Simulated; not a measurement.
All-electron atom: Ra I in [Xe] 4f14 5d10 6s1.5 6p6 7s2 7p0.5 (fractional occupations, a model configuration).

Calculated with a radial shooting solver on a logarithmic mesh with Libxc functionals: Dirac Kohn-Sham, PBEsol, spin-unpolarised, spherical densities, finite nucleus; open shells are shared between the two j in proportion to 2j + 1; Fermi nuclear charge, rms radius 5.7211 fm.

Energy parts (hartree):
part                       energy
total                 -25031.7381
kinetic                29947.9097
electron-nucleus      -63983.4287
Hartree                 9438.7366
exchange-correlation    -434.9557

Orbitals (lengths in bohr, moments of r in powers of bohr):
| orbital | occ. | eigenvalue (hartree) | <r^2> | <r^4> |
|---|---|---|---|---|
| 1s1/2 | 2 | -3817.145 | 0.0002966 | 2.480e-07 |
| 2s1/2 | 2 | -700.9715 | 0.004401 | 0.00003440 |
| 2p1/2 | 2 | -675.5087 | 0.003057 | 0.00001989 |
| 2p3/2 | 4 | -562.5653 | 0.004228 | 0.00003510 |
| 3s1/2 | 2 | -173.9399 | 0.02846 | 0.001229 |
| 3p1/2 | 2 | -162.2560 | 0.02566 | 0.001049 |
| 3p3/2 | 4 | -136.5502 | 0.03186 | 0.001589 |
| 3d3/2 | 4 | -117.5291 | 0.02405 | 0.001019 |
| 3d5/2 | 6 | -112.1958 | 0.02571 | 0.001150 |
| 4s1/2 | 2 | -42.74507 | 0.1336 | 0.02566 |
| 4p1/2 | 2 | -37.53488 | 0.1340 | 0.02644 |
| 4p3/2 | 4 | -30.98718 | 0.1629 | 0.03888 |
| 4d3/2 | 4 | -22.54374 | 0.1648 | 0.04221 |
| 4d5/2 | 6 | -21.32707 | 0.1742 | 0.04711 |
| 4f5/2 | 6 | -10.27112 | 0.1749 | 0.05619 |
| 4f7/2 | 8 | -9.96859 | 0.1799 | 0.05937 |
| 5s1/2 | 2 | -8.98844 | 0.6000 | 0.5083 |
| 5p1/2 | 2 | -7.04568 | 0.6625 | 0.6323 |
| 5p3/2 | 4 | -5.60502 | 0.8099 | 0.9471 |
| 5d3/2 | 4 | -2.77674 | 1.089 | 1.830 |
| 5d5/2 | 6 | -2.57180 | 1.159 | 2.077 |
| 6s1/2 | 1.5 | -1.38109 | 3.093 | 13.83 |
| 6p1/2 | 2 | -0.85793 | 4.005 | 24.06 |
| 6p3/2 | 4 | -0.64048 | 5.118 | 39.76 |
| 7s1/2 | 2 | -0.15307 | 22.33 | 753.5 |
| 6d3/2 | 0 | -0.09928 | 15.34 | 440.0 |
| 6d5/2 | 0 | -0.08714 | 17.07 | 548.0 |
| 7p1/2 | 0.166667 | -0.06828 | 37.19 | 2194 |
| 7p3/2 | 0.333333 | -0.05008 | 47.86 | 3665 |

The highest occupied level is 7p3/2 at -1.363 eV. The configuration is held as typed, so some empty levels lie below it. The electron density at the nucleus is 4.428e+06 e/bohr^3. The density falls to 0.001 e/bohr^3 at r = 5.70 bohr. Summed over all electrons, <r^2> = 122.9 bohr^2, which gives a Langevin (diamagnetic) susceptibility term of -97.3 x 10^-6 cm^3/mol.

Timing: the calculation behind this took 0.19 s (wall time) on one thread (processor not recorded).
